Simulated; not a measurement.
Reactions of `BO[Si](C)(O)O`.

Computed with an electronic-structure code on PBE0-D4/def2-TZVP structures; ΔE is electronic, products minus reactants. CCSD(T)/CBS is the MP2 limit (def2-TZVPP, def2-QZVPP) plus CCSD(T) − MP2 in def2-TZVPP, frozen cores. This one scheme is used for every species. DFT in def2-TZVPP. One conformer a species, not always the lowest. Close contacts that the SMILES don't draw, and that count in the energies: O···B 1.66 Å in `BC(C)(C)O`.

```
                                                                            reaction  ωB97X-V (eV)  PBE-D4 (eV)  B2PLYP (eV)  CCSD(T)/CBS(def2) (eV)
                       `BO[Si](C)(O)O` + `N[SiH2]CO` → `BN[SiH2]CO` + `C[Si](O)(O)O`          0.04        -0.01         0.02                    0.01
           `BO[Si](C)(O)O` + `CN[SiH2][SiH3]` → `BN(C)[SiH2][SiH3]` + `C[Si](O)(O)O`         -0.14        -0.20        -0.13                   -0.19
                         `BO[Si](C)(O)O` + `C[SiH2]O` → `BO[SiH2]C` + `C[Si](O)(O)O`         -0.06        -0.06        -0.07                   -0.06
                       `BO[Si](C)(O)O` + `BC(C)(C)O` → `BO[Si](O)(O)O` + `BC(C)(C)C`         -1.14        -0.93        -1.20                   -1.25
                       `BO[Si](C)(O)O` + `[SiH3]CBS` → `C[Si](O)(O)[SiH3]` + `BOCBS`          2.32         2.10         2.40                    2.44
`BO[Si](C)(O)O` + `C[Si@H](O)O[Si@@H](O)F` → `C[SiH](O)O[Si](C)(O)O` + `BO[SiH](O)F`          0.14         0.15         0.12                    0.12
                           `BO[Si](C)(O)O` + `N[SiH3]` → `BN[SiH3]` + `C[Si](O)(O)O`         -0.04        -0.10        -0.04                   -0.06
                                 `BO[Si](C)(O)O` + SiH₄ → `C[Si](O)(O)[SiH3]` + `BO`          1.34         1.08         1.40                    1.36
                               `BO[Si](C)(O)O` + `CNCN` → `BN(C)CN` + `C[Si](O)(O)O`         -0.18        -0.29        -0.19                   -0.23
                                     `BO[Si](C)(O)O` + `BN` → `BNB` + `C[Si](O)(O)O`          0.36         0.38         0.36                    0.34
```

Largest T1 diagnostic: 0.015, for `BOCBS`.

Wall-clock times of runs on species here (5 to 18 atoms): PBE-D4/def2-TZVPP single point (25 runs), 0.6 to 8.5 s each on 2 to 4 threads, plus one NVIDIA H100 GPU for 4 of the runs; wB97X-V/def2-TZVPP single point (25 runs), 1.8 to 13 s each on 2 to 4 threads, plus one NVIDIA H100 GPU for 4 of the runs; PBE0-D4/def2-TZVP relaxation (25 runs), 2 s to 1.8 min each on 2 to 4 threads, plus one NVIDIA H100 GPU for 4 of the runs; PBE0-D4/def2-TZVP vibrational analysis (18 runs), 9 s to 4.5 min each on 2 to 4 threads. They ran on various AMD EPYC, Arm Neoverse and Intel Xeon processors (where recorded). Some hosts and some GPUs were shared, and the program was a development build.
